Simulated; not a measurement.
All-electron atom: Es5+ in [Rn] 5f8. Calculated with a radial shooting solver on a logarithmic mesh with Libxc functionals: scalar-relativistic Kohn-Sham, BLYP, spin-unpolarised, spherical densities, point nucleus.

Local quantities along the radius. ELF = 1/(1 + alpha^2) is the electron localisation function; alpha = (tau - tau_W)/tau_unif compares the Pauli kinetic energy density with that of the uniform gas. tau is taken from the large components.

r (bohr)	ELF	alpha
0.0005078	1.000	0.01400
0.0006773	1.000	0.01585
0.0009034	1.000	0.01835
0.001215	1.000	0.02198
0.00162	0.999	0.02721
0.002161	0.999	0.03536
0.002882	0.998	0.04888
0.003874	0.995	0.07402
0.005168	0.985	0.1223
0.006892	0.951	0.2260
0.009193	0.825	0.4610
0.01226	0.534	0.9334
0.01648	0.338	1.400
0.02199	0.436	1.137
0.02932	0.677	0.6908
0.03911	0.741	0.5915
0.05258	0.522	0.9576
0.07013	0.354	1.352
0.09354	0.602	0.8139
0.1248	0.677	0.6908
0.1664	0.351	1.361
0.2237	0.520	0.9617
0.2984	0.709	0.6401
0.398	0.399	1.229
0.5308	0.429	1.153
0.7137	0.623	0.7784
0.9519	0.440	1.129
1.27	0.505	0.9906
1.693	0.562	0.8828
2.258	0.281	1.601
3.036	0.022	6.637
4.05	0.000	68.12

On this mesh the ELF has minima near r = 0.016, 0.070, 0.19, 0.46, 1.1 bohr, which separate the shells, and maxima near 0.039 (0.74), 0.11 (0.69), 0.30 (0.71), 0.71 (0.62), 1.5 (0.57).

The run behind this took 0.22 s of wall time on one thread (processor not recorded).
